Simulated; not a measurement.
The astatine ion At+ inside a hard spherical wall (all orbitals vanish at R), configuration held at [Hg] 6p4 and not refilled when levels cross. Method: scalar-relativistic Kohn-Sham, PBE, spin-polarised, spherical densities, finite nucleus; open shells are filled with parallel spins first (spin-orbit coupling, left out, can overturn this in heavy ions); Fermi nuclear charge, rms radius 5.5391 fm; computed with a radial shooting solver on a logarithmic mesh with Libxc functionals. Eigenvalues in eV for spin up, with the zero of energy where the potential of the charges vanishes at infinity; a dash marks a level that is unbound or too diffuse for the functional's potential to be trusted. A positive occupied level is held by the wall or, in an anion where self-interaction has pushed it up, behind a barrier. The pressure on the wall is -dE/dV.

| R (bohr) | E (hartree) | kinetic (hartree) | e(5p) | e(5d) | e(6s) | e(6p) | e(7s, empty) | e(6d, empty) | pressure (GPa) |
|---|---|---|---|---|---|---|---|---|---|
| free | -22859.5768 | 26096.941 | -125.82 | -48.644 | -28.348 | -15.053 | -5.644 | - | 0 |
| 12 | -22859.5768 | 26096.941 | -125.82 | -48.644 | -28.348 | -15.053 | -5.631 | -3.986 | < 0.0001 |
| 8 | -22859.5765 | 26096.946 | -125.80 | -48.623 | -28.330 | -15.035 | -5.094 | -3.627 | 0.0243 |
| 7 | -22859.5746 | 26096.966 | -125.72 | -48.547 | -28.268 | -14.973 | -4.293 | -3.166 | 0.185 |
| 5 | -22859.5082 | 26097.456 | -124.37 | -47.238 | -27.223 | -13.749 | 2.813 | 0.594 | 10.8 |
| 4 | -22859.2013 | 26099.206 | -121.06 | -44.108 | -24.566 | -10.142 | 17.489 | 8.190 | 94.6 |
| 3 | -22857.3105 | 26108.016 | -110.86 | -34.657 | -13.984 | 4.874 | 66.108 | 33.938 | 1120 |

Timing: 7 timed runs behind this needed 0.41 to 0.45 s of wall time each (median 0.44 s), on one thread (processor not recorded).
